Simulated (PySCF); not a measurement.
Work out the structure from these simulated measurements.

Formula: C2H10AsOPSi.

* 1H NMR: chemical shifts (computed TMS as zero) by class: 6.74 (1 H), 3.66 (1 H), 3.64 (1 H), 1.80 (2 H), 1.67 (2 H), 1.27 (3 H) ppm [GIAO KT3/pcSseg-1]
* Valence photoelectron: vertical ionisation energy: 9.34 eV [ΔSCF CAM-B3LYP/def2-SVPD]
* Dipole: 1.48 D [CAM-B3LYP/def2-SVPD]
* NMR, other nuclei: isotropic shieldings of nuclei other than C and H, by class: 271 (1 O), 343 (1 Si), 573 (1 P), 1881 (1 As) ppm [GIAO KT3/pcSseg-1]
* 13C NMR: chemical shifts (computed TMS as zero) by class: 64.9 (1 C), 20.7 (1 C) ppm [GIAO KT3/pcSseg-1]
* UV, strongest line: among the 10 lowest singlet transitions: S5 at 6.85 eV (181 nm, f = 0.320) [TDDFT CAM-B3LYP/def2-SVPD]
* Triplet: lowest triplet excitation (Tamm–Dancoff): 5.41 eV [TDA CAM-B3LYP/def2-SVPD]
* UV, first state: lowest singlet excitation: 6.07 eV (204 nm, f = 0.011) [TDDFT CAM-B3LYP/def2-SVPD]
* Rotational structure: rotational constants A, B, C: 1.662, 0.803, 0.584 GHz [PBE0-D3(BJ)/def2-SVP]

The electronic properties come from PySCF, for the isolated species, density fitting. Levels stand in brackets. Isolated species at its PBE0-D3(BJ)/def2-SVP geometry (one conformer only). The calculation is non-relativistic and has no spin–orbit coupling, an omission that weighs most on arsenic. Each NMR value is the plain mean over a class of atoms that symmetry, rotation or inversion makes alike.

Question: What is the compound? Reason from the data.

Answer: Numbering: `[CH3:1][CH2:2][O:3][Si@H:4]([PH2:5])[AsH2:6]`. 2 carbons fall into 2 classes; from least to most shielded: sp3 carbon bound to oxygen [C2] (64.9 ppm), methyl carbon [C1] (20.7 ppm). Hydrogen classes from least to most shielded: 1 H on an oxygen-bound silicon, Si4 (6.74 ppm), 1 H on an sp3 carbon bound to oxygen, C2 (3.66 ppm), 1 H on an sp3 carbon bound to oxygen, C2 (3.64 ppm), 2 H on an arsenic bonded to Si and 2 H, As6 (1.80 ppm, a mean of values up to 0.7 ppm apart in this geometry), 2 H on a three-coordinate phosphorus, P5 (1.67 ppm, a mean of values up to 0.8 ppm apart in this geometry), 3 H on a methyl carbon, C1 (1.27 ppm). The other shieldings belong to: 271 ppm, silyl ether oxygen [O3]; 343 ppm, oxygen-bound silicon [Si4]; 573 ppm, three-coordinate phosphorus [P5]; 1881 ppm, arsenic bonded to Si and 2 H [As6]. The first electron is taken from the HOMO, whose largest Löwdin shares are 0.42 on the arsenic bonded to Si and 2 H, 0.22 on the three-coordinate phosphorus, 0.18 on the oxygen-bound silicon and 0.05 on the silyl ether oxygen. The optimised geometry has point group C1 and is an asymmetric top. Structure: `CCO[Si@H](P)[AsH2]`. The assignments are read from this structure; whether some other isomer fits the data as well wasn't checked. The mirror image fits equally. NMR values of atoms bound to As lack the spin–orbit term that these neighbours bring.

Shape of the structure used: `[CH3:1][CH2:2][O:3][Si@H:4]([PH2:5])[AsH2:6]`: C1–C2–O3–Si4 172°, C2–O3–Si4–P5 -46°, H–P5–Si4–O3 -174°, H–P5–Si4–O3 93°, H–As6–Si4–O3 -166°, H–As6–Si4–O3 -74°.

Wall times with 16 atoms in the input: KT3/pcSseg-1 NMR shielding, 36 s; PBE0-D3(BJ)/def2-SVP geometry optimisation, 2.5 min; TDDFT CAM-B3LYP/def2-SVPD, 6 min. They ran on one thread (processor not recorded). The times give a sense of scale, and aren't a controlled comparison.
